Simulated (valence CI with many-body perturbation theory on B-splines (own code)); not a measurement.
The numbers below are computed, except where a source is named.
# Energy levels of Pu XIII

Method: relativistic CI+MBPT: four valence electrons over a frozen Dirac-Fock core [Xe] 4f14 5d10, radial functions for each j: 8 s, 8 p, 9 d, 9 f, 6 g, 3 h, 2 i, with the one-electron correlation potential Σ1, the two-electron term Σ2, the three-electron term Σ3, Breit, model QED; selected CI, second order for the rest, scaled by the run's own slope (own B-spline code, finite nucleus).

No measured levels were compared; by estimate levels hold to about 250 cm⁻¹ or 0.2 % of their energy and the worst to 1 %, as in measured heavy ions of charge 2 to 7; those with d or f electrons hold less well. Core correlation moves these levels by up to 22000 cm⁻¹, and in measured spectra 5 to 20 % of such shifts remained as error; rates that hang on mixing are uncertain with them.

Levels 1 to 45 of 83, with energies above the lowest level, (6s^2 6p1/2^2) J=0. "Leading %" is the weight of the configuration and term that name the level; weights of strongly mixed levels are sums over their largest components and can fall short, so below about 35 % the name and the second component can differ from the true leading terms, or belong to a minority configuration. In the jj column 3d3/2^4 stands for four electrons in 3d with j = 3/2.

| No. | Configuration | Term | J | E (cm⁻¹) | Leading % | Second component | g | Leading jj |
| --- | --- | --- | --- | --- | --- | --- | --- | --- |
| 1 | 6s²6p² | ³P | 0 | 0 | 71 | 28 % 6s²6p² ¹S |  | 6s^2 6p1/2^2 (98 %) |
| 2 | 5f6s²6p | ³G | 3 | 99574 | 70 | 21 % 5f6s²6p ¹F | 0.829 | 5f5/2 6s^2 6p1/2 (99 %) |
| 3 | 5f6s²6p | ³F | 2 | 106280 | 46 | 27 % 5f6s²6p ¹D | 0.883 | 5f5/2 6s^2 6p1/2 (92 %) |
| 4 | 5f6s²6p | ³D | 3 | 115760 | 48 | 33 % 5f6s²6p ³F | 1.186 | 5f7/2 6s^2 6p1/2 (98 %) |
| 5 | 5f6s²6p | ³G | 4 | 118440 | 44 | 28 % 5f6s²6p ³F | 1.092 | 5f7/2 6s^2 6p1/2 (98 %) |
| 6 | 6s²6p² | ³P | 1 | 129010 | 99 |  | 1.500 | 6s^2 6p1/2 6p3/2 (99 %) |
| 7 | 6s²6p² | ¹D | 2 | 139280 | 56 | 35 % 6s²6p² ³P | 1.163 | 6s^2 6p1/2 6p3/2 (91 %) |
| 8 | 5f²6s² | ³H | 4 | 215040 | 86 | 12 % 5f²6s² ¹G | 0.827 | 5f5/2^2 6s^2 (95 %) |
| 9 | 5f²6s² | ³F | 2 | 222820 | 86 | 11 % 5f²6s² ¹D | 0.713 | 5f5/2^2 6s^2 (82 %) |
| 10 | 5f²6s² | ³H | 5 | 225480 | 99 |  | 1.032 | 5f5/2 5f7/2 6s^2 (99 %) |
| 11 | 5f²6s² | ³F | 3 | 229050 | 81 | 8 % 5f6s²6p ³F | 1.066 | 5f5/2 5f7/2 6s^2 (81 %) |
| 12 | 5f²6s² | ¹G | 4 | 229570 | 45 | 34 % 5f²6s² ³F | 1.069 | 5f5/2 5f7/2 6s^2 (87 %) |
| 13 | 5f²6s² | ³H | 6 | 234270 | 92 | 7 % 5f²6s² ¹I | 1.155 | 5f7/2^2 6s^2 (62 %) |
| 14 | 5f6s²6p | ³F | 3 | 237300 | 31 | 30 % 5f6s²6p ¹F | 0.985 | 5f5/2 6s^2 6p3/2 (78 %) |
| 15 | 5f²6s² | ¹D | 2 | 239170 | 38 | 23 % 5f6s²6p ³F | 0.987 | 5f5/2 6s^2 6p3/2 (41 %) |
| 16 | 5f²6s² | ³F | 4 | 239550 | 49 | 30 % 5f²6s² ¹G | 1.149 | 5f7/2^2 6s^2 (81 %) |
| 17 | 5f²6s² | ³P | 0 | 244300 | 91 | 8 % 5f²6s² ¹S |  | 5f5/2^2 6s^2 (81 %) |
| 18 | 5f6s²6p | ³G | 4 | 244840 | 44 | 35 % 5f6s²6p ³F | 1.138 | 5f5/2 6s^2 6p3/2 (61 %) |
| 19 | 5f6s²6p | ³D | 2 | 246610 | 37 | 20 % 5f6s²6p ³F | 1.064 | 5f5/2 6s^2 6p3/2 (54 %) |
| 20 | 5f6s²6p | ³D | 1 | 249080 | 88 | 11 % 5f²6s² ³P | 0.605 | 5f5/2 6s^2 6p3/2 (88 %) |
| 21 | 5f²6s² | ³P | 1 | 249260 | 88 | 11 % 5f6s²6p ³D | 1.393 | 5f5/2 5f7/2 6s^2 (88 %) |
| 22 | 5f²6s² | ¹I | 6 | 250380 | 92 | 7 % 5f²6s² ³H | 1.010 | 5f5/2 5f7/2 6s^2 (62 %) |
| 23 | 5f6s²6p | ³D | 3 | 252470 | 48 | 28 % 5f6s²6p ¹F | 1.179 | 5f7/2 6s^2 6p3/2 (94 %) |
| 24 | 5f6s²6p | ³G | 5 | 252710 | 99 |  | 1.200 | 5f7/2 6s^2 6p3/2 (99 %) |
| 25 | 5f²6s² | ³P | 2 | 254890 | 63 | 24 % 5f²6s² ¹D | 1.339 | 5f7/2^2 6s^2 (77 %) |
| 26 | 5f6s²6p | ¹G | 4 | 261230 | 56 | 24 % 5f6s²6p ³F | 1.070 | 5f7/2 6s^2 6p3/2 (55 %) |
| 27 | 5f6s²6p | ¹D | 2 | 263610 | 36 | 24 % 6s²6p² ³P | 1.164 | 5f7/2 6s^2 6p3/2 (61 %) |
| 28 | 5f²6s² | ¹S | 0 | 273600 | 55 | 25 % 6s²6p² ¹S |  | 5f7/2^2 6s^2 (52 %) |
| 29 | 6s²6p² | ³P | 2 | 284120 | 32 | 27 % 6s²6p² ¹D | 1.179 | 6s^2 6p3/2^2 (58 %) |
| 30 | 5f6s6p² | ⁵G° | 2 | 288490 | 43 | 35 % 5f6s6p² ³F° | 0.608 | 5f5/2 6s 6p1/2^2 (94 %) |
| 31 | 5f6s6p² | ³F° | 3 | 292330 | 27 | 24 % 5f6s6p² ⁵G° | 1.100 | 5f5/2 6s 6p1/2^2 (84 %) |
| 32 | 5f6s6p² | ³F° | 4 | 304980 | 30 | 24 % 5f6s6p² ⁵D° | 1.286 | 5f7/2 6s 6p1/2^2 (94 %) |
| 33 | 6s²6p² | ¹S | 0 | 309590 | 45 | 35 % 5f²6s² ¹S |  | 6s^2 6p3/2^2 (60 %) |
| 34 | 5f6s6p² | ³G° | 3 | 315540 | 33 | 22 % 5f6s6p² ¹F° | 0.988 | 5f7/2 6s 6p1/2^2 (84 %) |
| 35 | 6s6p³ | ³P° | 2 | 319230 | 41 | 35 % 6s6p³ ⁵S° | 1.594 | 6s 6p1/2^2 6p3/2 (93 %) |
| 36 | 6s6p³ | ³D° | 1 | 345500 | 39 | 22 % 6s6p³ ¹P° | 1.033 | 6s 6p1/2^2 6p3/2 (89 %) |
| 37 | 5f²6s6p | ⁵I° | 4 | 375840 | 61 | 20 % 5f²6s6p ³H° | 0.704 | 5f5/2^2 6s 6p1/2 (93 %) |
| 38 | 5f²6s6p | ⁵G° | 2 | 385370 | 61 | 16 % 5f²6s6p ³F° | 0.552 | 5f5/2^2 6s 6p1/2 (78 %) |
| 39 | 5f²6s6p | ⁵I° | 5 | 386490 | 55 | 17 % 5f²6s6p ⁵H° | 0.964 | 5f5/2^2 6s 6p1/2 (50 %) |
| 40 | 5f²6s6p | ⁵G° | 3 | 390330 | 31 | 13 % 5f²6s6p ⁵F° | 0.977 | 5f5/2 5f7/2 6s 6p1/2 (42 %) |
| 41 | 5f²6s6p | ⁵H° | 3 | 393920 | 33 | 23 % 5f²6s6p ³G° | 0.770 | 5f5/2^2 6s 6p1/2 (53 %) |
| 42 | 5f²6s6p | ⁵G° | 4 | 394110 | 18 | 14 % 5f²6s6p ⁵F° | 1.121 | 5f5/2 5f7/2 6s 6p1/2 (74 %) |
| 43 | 5f²6s6p | ⁵H° | 4 | 395570 | 28 | 27 % 5f²6s6p ³G° | 0.989 | 5f5/2^2 6s 6p1/2 (54 %) |
| 44 | 5f²6s6p | ³G° | 5 | 395960 | 22 | 18 % 5f²6s6p ⁵G° | 1.110 | 5f5/2 5f7/2 6s 6p1/2 (61 %) |
| 45 | 5f²6s6p | ³D° | 2 | 397920 | 17 | 17 % 5f²6s6p ⁵F° | 1.024 | 5f5/2^2 6s 6p1/2 (42 %) |

Where two levels of one J and parity lie close, their mixing, g and order are uncertain.

The ionisation energy to 6s²6p ²P°1/2 of the next ion comes out as 202.39 eV (NIST: 200 ± 3 eV (theoretical)). All 83 levels together are meant to be complete up to 429000 cm⁻¹.

The calculation behind this took 9.2 min of wall time on one thread of Intel Xeon at 2.3 GHz. The host was shared, so the time is rough.
